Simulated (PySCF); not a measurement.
## Dipole response of Po (polonium, neutral)

[Xe] 4f14 5d10 6s2 6p4, high-spin 3P determinant. Calculation: PySCF 2.14, in aug-cc-pVTZ-DK3 (9s8p6d3f, 84 functions); scalar relativity by spin-free X2C-1e. Coupled (time-dependent) response in atomic units; α is the mean over directions.

| method | mean α (bohr³) | α xx, yy, zz | C₆ (like pair) | S(−4) |
| --- | --- | --- | --- | --- |
| PBE0 | 46.47 | 42.85, 53.72, 42.85 | 564.2 | 524.0 |

S(−4) is the Cauchy moment in α(ω) = α(0) + S(−4) ω² + …

Reference α: 44 ± 4 bohr³ (recommended; Schwerdtfeger and Nagle, table of static dipole polarizabilities (2023 update)). Published C₆: 424.0 (Gould and Bucko (2016)).

Spin-orbit coupling is absent.

α(iu) at PBE0:

```json
{"u (hartree)": "0", "α(iu) (bohr³)": "46.47"}
{"u (hartree)": "0.0500", "α(iu) (bohr³)": "45.21"}
{"u (hartree)": "0.100", "α(iu) (bohr³)": "41.94"}
{"u (hartree)": "0.200", "α(iu) (bohr³)": "33.28"}
{"u (hartree)": "0.300", "α(iu) (bohr³)": "25.59"}
{"u (hartree)": "0.500", "α(iu) (bohr³)": "15.75"}
{"u (hartree)": "0.750", "α(iu) (bohr³)": "9.689"}
{"u (hartree)": "1.00", "α(iu) (bohr³)": "6.623"}
{"u (hartree)": "1.50", "α(iu) (bohr³)": "3.762"}
{"u (hartree)": "2.00", "α(iu) (bohr³)": "2.472"}
{"u (hartree)": "3.00", "α(iu) (bohr³)": "1.318"}
{"u (hartree)": "5.00", "α(iu) (bohr³)": "0.5528"}
```

A single London oscillator, α(iu) = α/(1 + u²/ω²), gives C₆ = (3/4) ω α². Matching the computed C₆ needs ω = 4 × 564.2 / (3 × 46.47²) = 0.348 hartree.

The components differ because the open shell of this determinant is not spherical; for a pure term their mean is the scalar polarisability.

Spin-orbit coupling is strong in this species (close to jj coupling), so the high-spin LS determinant is a model state, not a physical level.
